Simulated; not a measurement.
Series: H-ended zinc-blende III-V and SiC nanodots of 14 atoms. All species are isolated molecules in the gas phase. Each species was relaxed from one start; no search for lower structures was made at this level. Al7P7H20 and Al7As7H20 distorted on relaxation, each forming two Al–H–Al bridges, and their gaps are for these distorted cages. In the def2 sets, In and Sb carry core potentials. All members: neutral, multiplicity 1. Level: PBE0-D3(BJ)/def2-SVP // PBE-D3(BJ)/def2-SVP, beside PBE-D3(BJ)/def2-SVP at the same geometries.

```csv
species,"HOMO–LUMO gap, PBE (eV)","HOMO–LUMO gap, PBE0-D3(BJ) (eV)"
In7Sb7H20 nanodot,2.90,4.46
As7In7H20 nanodot,3.22,4.92
Ga7Sb7H20 nanodot,3.29,4.83
Al7As7H20 nanodot,3.81,5.51
Ga7N7H20 nanodot,4.17,6.24
Al7P7H20 nanodot,4.17,5.97
Al7N7H20 nanodot,4.84,6.91
C7Si7H20 nanodot,5.72,withheld
```

Fit y = a + b·x, y being the HOMO–LUMO gap at the first level, to the 7 complete rows by least squares, with x = the PBE value in eV. Give a, b and the rms residual, and predict the withheld value.

Means of the 7 rows: x̄ = 3.7714, ȳ = 5.5486 eV. Σ(x − x̄)² = 2.7563 and Σ(x − x̄)(y − ȳ) = 3.538, so b = 1.284 and a = ȳ − b·x̄ = 0.706 eV. The rms residual is 0.097 eV. At x = 5.72 the line gives 8.05 eV, outside the range of the fitted rows. The run for C7Si7H20 nanodot gave 7.69 eV, so the line is off by 0.36 eV, more than twice the rms residual.

Codes: unnamed code.
